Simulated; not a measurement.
A geometry optimisation was started from the structure below. TiC, multiplicity 3.

```xyz
2

Ti    -0.0125    -0.0005    -1.1776
C      0.0125     0.0005     1.1776
```
Charge 0, spin multiplicity 3.

### Question
What does the optimisation end at, by PBE/def2-TZVP, unrestricted as run?

### Answer
After 7 energy evaluations the energy has fallen by 45.8 kcal/mol and the intended bonds are there. The end point (C∞v): minimum.

Final geometry:
```xyz
2

Ti    -0.0089    -0.0004    -0.8359
C      0.0089     0.0004     0.8359
```

At this level the state lies 1.24 kcal/mol above the end found at multiplicity 1, which is a broken-symmetry solution (<S²> = 0.42), not a pure singlet. At the triplet end point <S²> = 2.01. Bonds are judged by distance (1.2 times the sum of covalent radii, 1.32 for bridging hydrogen, 1.5 where pieces are held stiffly; atoms across a flat four-ring of two O, N, S or halogen bridges, and doubly bridged s-block atoms, are not joined).
